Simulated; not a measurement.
Species: Pu2+. Configuration: [Xe] 4f14 5d10 5f6 6s1.75 6p6 7s0.25 (fractional occupations, a model configuration). All-electron calculation, Dirac Kohn-Sham, XLYP, spin-unpolarised, spherical densities, finite nucleus; open shells fill j = l - 1/2 first; Fermi nuclear charge, rms radius 5.8948 fm. Program: a radial shooting solver on a logarithmic mesh with Libxc functionals.

X-ray form factor f0, the Fourier transform of the density (f0(0) = 92):

| sin(theta)/lambda (1/angstrom) | f0 (electrons) |
|---|---|
| 0.05 | 90.935 |
| 0.1 | 88.032 |
| 0.15 | 83.951 |
| 0.2 | 79.362 |
| 0.25 | 74.748 |
| 0.3 | 70.389 |
| 0.4 | 62.797 |
| 0.5 | 56.570 |
| 0.6 | 51.325 |
| 0.8 | 42.875 |
| 1 | 36.448 |
| 1.25 | 30.241 |
| 1.5 | 25.279 |
| 2 | 18.341 |

Time and hardware: the calculation behind this took 0.19 s on one thread (processor not recorded).
